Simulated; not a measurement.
Reactions of CH4SSi, SMILES `[SiH3]C=S`.

Computed with an electronic-structure code on PBE0-D4/def2-TZVP structures; ΔE is electronic, products minus reactants. CCSD(T)/CBS is the MP2 limit (def2-TZVPP, def2-QZVPP) plus CCSD(T) − MP2 in def2-TZVPP, frozen cores. This one scheme is used for every species. DFT in def2-TZVPP. B3LYP here is the variant with VWN-RPA as its local correlation; programs differ in this. def2 core potentials past Kr. For Br, Ge, Sb, Se outer-core shells are correlated without core-valence functions, which leaves a few kJ/mol of doubt a bond. Scalar relativity is left out up to krypton. One conformer a species, not always the lowest.

| reaction | B3LYP-D4 (kJ/mol) | CCSD(T)/CBS(def2) (kJ/mol) |
| --- | --- | --- |
| `[SiH3]C=S` + `[NH2][GeH3]` → `[SiH3][NH][GeH3]` + `C=S` | -57 | -58 |
| `[SiH3]C=S` + `FCBr` → `FC([SiH3])Br` + `C=S` | 16 | 14 |
| `[SiH3]C=S` + `CC1B[SiH2]1` → `[SiH3]C1B[SiH2]1` + `CC=S` | -52 | -55 |
| `[SiH3]C=S` + `CC[NH][SbH2]` → `[SiH3][SbH2]` + `CCNC=S` | -113 | -96 |
| `[SiH3]C=S` + `[OH][AlH2]` → `[AlH2][O]C=S` + SiH₄ | 6 | 23 |
| `[SiH3]C=S` + `CNBCBr` → `S=C[SiH2]Br` + `CBNC` | -148 | -153 |
| `[SiH3]C=S` + H₂ → `C=S` + SiH₄ | -25 | -23 |
| `[SiH3]C=S` + `N[SiH2][SeH]` → `S=C[SiH2][SeH]` + `N[SiH3]` | 8 | 9 |
| `[SiH3]C=S` + `C=CC(F)(F)Cl` → `F[SiH2]C=S` + `C=CC(F)Cl` | -178 | -187 |
| `[SiH3]C=S` + `OB1[SiH2]C1[SiH3]` → `O[SiH2]C=S` + `[SiH3]C1B[SiH2]1` | 33 | 25 |

Largest T1 diagnostic: 0.018, for `[AlH2][O]C=S`.

Wall times of runs on species here (2 to 12 atoms): PBE0-D4/def2-TZVPP single point (27 runs), 0.05 to 6 s each; PBE0-D4/def2-TZVP vibrational analysis (22 runs), 0.15 s to 4 min each. They ran on 2 to 4 threads of various AMD EPYC and Arm Neoverse processors (where recorded). Some hosts were shared, so the times are rough. The program was a development build.
